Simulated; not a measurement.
Initial-state core-level shifts of the mendelevium ion Md2+ when its valence configuration changes from [Rn] 5f13. Method: scalar-relativistic Kohn-Sham, r2SCAN, spin-polarised, spherical densities, finite nucleus; open shells are filled with parallel spins first (spin-orbit coupling, left out, can overturn this in heavy ions); meta-GGA in the generalised Kohn-Sham scheme; Fermi nuclear charge, rms radius 5.89 fm (estimated from 0.836 A^(1/3) + 0.57 fm); computed with a radial shooting solver on a logarithmic mesh with Libxc functionals. Shifts are changes of the shell-averaged eigenvalues in eV (positive: less bound); the change of the density at the nucleus, which sets a Mossbauer isomer shift, is in e/bohr^3, on a base of 1.495e+07.

| valence | 2s | 3s | 3d | 4f | density at nucleus |
|---|---|---|---|---|---|
| 5f12.5 6d0.5 | -2.980 | -3.132 | -3.130 | -3.137 | +88 |
| 5f12.5 7p0.5 | -4.668 | -4.803 | -4.803 | -4.807 | +97 |
| 5f12.5 7s0.5 | -3.789 | -3.929 | -3.929 | -3.933 | +330 |
| 5f11 7s2 | -16.162 | -16.795 | -16.797 | -16.764 | +1542 |
| 5f12 7s1 | -7.701 | -7.993 | -7.994 | -7.994 | +694 |
| 5f12 6d1 | -5.997 | -6.315 | -6.311 | -6.320 | +180 |
| 5f11 6d2 | -12.152 | -12.845 | -12.836 | -12.834 | +378 |
| 5f10.5 6d0.5 7s2 | -19.501 | -20.341 | -20.340 | -20.288 | +1698 |

Timing: 9 timed runs behind this took 0.33 to 0.39 s of wall time each (median 0.34 s), on one thread (processor not recorded).
